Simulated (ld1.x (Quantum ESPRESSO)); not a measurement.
# Pseudopotential generation for lutetium (Lu): PAW, PBEsol, scalar-relativistic.

The input file (ld1.x (Quantum ESPRESSO) 7.5):

```
&input
   title='Lu', zed=71., rel=1, dft='PBESOL', iswitch=3,
   config='[Xe] 4f14 5d1.5 6s1.5 6p0',
   nld=4, rlderiv=3.05, eminld=-16.0, emaxld=5.0, deld=0.04
 /
 &inputp
   pseudotype=3, lpaw=.true., tm=.true., lloc=-1, rcloc=0.30,
   nlcc=.true., new_core_ps=.true.,
   which_augfun='PSQ', rmatch_augfun_nc=.true.,
   file_pseudopw='Lu.UPF', file_wfcaegen='ae.wfc', file_wfcncgen='nc.wfc', file_beta='beta', file_chi='chi', file_wfcusgen='us.wfc'
 /
8
5S  1  0   2.00   0.00  1.85  2.35  0.0
6S  2  0   1.50   0.00  1.85  2.35  0.0
5P  2  1   6.00   0.00  2.40  2.80  0.0
6P  3  1   0.00   0.00  2.40  2.80  0.0
4D  3  2  10.00   0.00  0.30  0.35  0.0
5D  4  2   1.50   0.00  0.30  0.35  0.0
4F  4  3  14.00   0.00  0.90  1.25  0.0
4F  4  3   0.00   1.75  0.90  1.25  0.0
 &test
   configts(1)='4d10 4f14 5s2 5p6 5d1.5 6s1.5 6p0'
 /
```

Command:

```bash
ld1.x < Lu.in > Lu.out
```

The program printed (shortened: banner, matrices, multipoles, cross overlaps and the repeated all-electron block are left out):

```
[... start of the log left out ...]
     s(3D/3D) =  1.000000  <r> =   0.1925  <r2> =    0.0435  r(max) =   0.1572
     s(5S/5S) =  1.000000  <r> =   1.1717  <r2> =    1.5474  r(max) =   1.0380
     s(5P/5P) =  1.000000  <r> =   1.3974  <r2> =    2.2284  r(max) =   1.1910
     s(4D/4D) =  1.000000  <r> =   0.5476  <r2> =    0.3482  r(max) =   0.4782
     s(4F/4F) =  1.000000  <r> =   0.7255  <r2> =    0.7042  r(max) =   0.4664
     s(5D/5D) =  1.000000  <r> =   3.0384  <r2> =   11.9911  r(max) =   1.8679
     s(6S/6S) =  1.000000  <r> =   3.6770  <r2> =   15.4442  r(max) =   3.0797
     s(6P/6P) =  1.000000  <r> =   5.4631  <r2> =   34.8611  r(max) =   4.3702

     ------------------------ End of All-electron run ------------------------

     --------------------- Generating PAW atomic setup --------------------

      Generating local potential from pseudized AE potential:
      Matching radius rcloc =   0.3000

      Local pseudo, rcloc= 0.297 Estimated cut-off energy=   269.33 Ry

      Computing core charge for nlcc:

       r > 0.30 : true rho core
      Core charge pseudized with two Bessel functions
      Integrated core pseudo-charge :  27.70
      Wfc-us  5S rcutus= 2.369  Estimated cut-off energy=    10.36 Ry
      Wfc-us  6S rcutus= 2.369  Estimated cut-off energy=    21.12 Ry
      Wfc-us  5P rcutus= 2.822  Estimated cut-off energy=    11.12 Ry
      Wfc-us  6P rcutus= 2.822  Estimated cut-off energy=    20.90 Ry
      Wfc-us  4D rcutus= 0.354  Estimated cut-off energy=   817.05 Ry
      l=   2 integral=    0.000356608 r(ikk)     0.401446953

 %%%%%%%%%%%%%%%%%%%%%%%%%%%%%%%%%%%%%%%%%%%%%%%%%%%%%%%%%%%%%%%%%%%%%%%%%%%%%%
     Error in routine compute_chi (1):
     chi too large beyond r_c
 %%%%%%%%%%%%%%%%%%%%%%%%%%%%%%%%%%%%%%%%%%%%%%%%%%%%%%%%%%%%%%%%%%%%%%%%%%%%%%

     stopping ...
```

The run stopped because the function χ = (ε − T − V_loc)φ does not vanish beyond the cutoff radius.

The run took about 0.21 s on one core of a shared server CPU.
